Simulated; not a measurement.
The gradient vanishes at this geometry of ClH3OSi2 (point group C1).

```xyz
7

Cl     1.9135    -1.8135     0.0091
O      1.5421     1.0084    -0.4929
Si    -1.6206    -0.4186    -0.2428
Si     0.6113    -0.2546    -0.0551
H      1.0961     1.8576    -0.5647
H     -1.7324    -1.3235     0.9581
H     -1.8100     0.9443     0.3883
```
Charge 0, spin multiplicity 1.

**Question.** A frequency calculation with PBE0/def2-TZVP, restricted follows. What does it show?

**Answer.** Minimum. Harmonic wavenumbers (cm⁻¹): 109, 143, 204, 244, 389, 402, 447, 555, 605, 834, 919, 944 (the lowest ones). Another start of this set ends 37.3 kcal/mol lower at this level (bonds 1 Cl–Si, 3 H–Si, 2 O–Si; Cs).
